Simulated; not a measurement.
Ta₂C₂⁺. Charge 1, multiplicity 2. Geometry PBE-D4/def2-TZVP, that of the neutral singlet; atoms count from 1.

```xyz
4

Ta   -0.546   -0.282    1.134
Ta    0.766    0.612   -0.838
C     0.889   -1.062    0.110
C    -1.109    0.732   -0.406
```

In the def2 sets Ta takes a core potential; there is no spin–orbit coupling. The structure comes from a short search, and lower isomers may exist.

**Question.** Estimate the Mulliken populations from the PBE0/def2-TZVP orbitals of the program.

**Answer.** 
```tsv
atom	charge (e)	spin (α − β)	d electrons
Ta1	0.88	0.54	3.27
Ta2	0.88	0.54	3.27
C3	-0.38	-0.04	–
C4	-0.38	-0.04	–
```
Mulliken values depend strongly on the basis.

**Question.** Where does the spin sit?

**Answer.** Summed by element: Ta 1.08, C -0.08, of 1 unpaired in all. Largest on single atoms: Ta1 0.54, Ta2 0.54, C3 -0.04.

**Question.** And the Mayer bond orders between heavy atoms (over 0.3)?

**Answer.** Ta1–Ta2 1.76 (2.53 Å); Ta1–C3 1.69 (1.93 Å); Ta1–C4 1.69 (1.93 Å); Ta2–C3 1.69 (1.93 Å); Ta2–C4 1.69 (1.93 Å).
